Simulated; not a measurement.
Two isomers of CH6AlBO: A = `[BH2][AlH][O]C`, B = `OB[CH2][AlH2]`.

Program: an electronic-structure code. Geometries: PBE0-D4/def2-TZVP. ΔE: electronic, gas phase. CBS: MP2 limit from def2 TZ/QZ plus the TZ coupled-cluster correction, frozen cores. DFT in def2-TZVPP. B3LYP here is the variant with VWN-RPA as its local correlation; programs differ in this. One conformer a species, not always the lowest.

(1) Which is lower in electronic energy at CCSD(T)/CBS, and by how much? (Estimate.)

(2) Give E(B) − E(A) in kJ/mol with CCSD(T)/def2-SVP, B3LYP-D4, PBE-D4, r2SCAN-D4, ωB97M-V, MP2/def2-TZVPP, LDA (SPW92). (Estimate.)

(3) Does the order hold for the free energy at 298.15 K (harmonic terms from PBE0-D4)? (Best estimate.)

Largest T1 diagnostic: 0.012.

Results:

(1) Computed: B, by 167.0 kJ/mol.

(2) The calculation gave: CCSD(T)/def2-SVP -172.8, B3LYP-D4 -162.5, PBE-D4 -173.1, r2SCAN-D4 -173.9, ωB97M-V -174.0, MP2/def2-TZVPP -176.9, LDA (SPW92) -190.7. None reverses the order clearly.

(3) Computed: Yes: G(B) − G(A) = -166.6 kJ/mol, for one conformer each.

Leaving LDA and LC-ωPBE aside and taking each functional with its dispersion term where it has one, the values, not all of them listed here, spread over 23.6 kJ/mol, from B97M-V to BHLYP-D4. LDA lies −18.7 kJ/mol from PBE without D4. At CCSD(T), def2-SVP lies −5.7 kJ/mol from the extrapolated value and def2-TZVPP +1.5 kJ/mol.

Wall-clock times of runs on species here (10 atoms): PBE-D4/def2-TZVPP single point (2 runs), 3 to 3.5 s each; BHLYP-D4/def2-TZVPP single point (2 runs), 3.2 to 3.9 s each; B97M-V/def2-TZVPP single point (2 runs), 12 to 13 s each; PBE0-D4/def2-TZVP vibrational analysis (2 runs), 2.2 to 2.6 min each. They ran on 2 threads of Arm Neoverse V1. The hosts were shared with other jobs. The program was a development build.
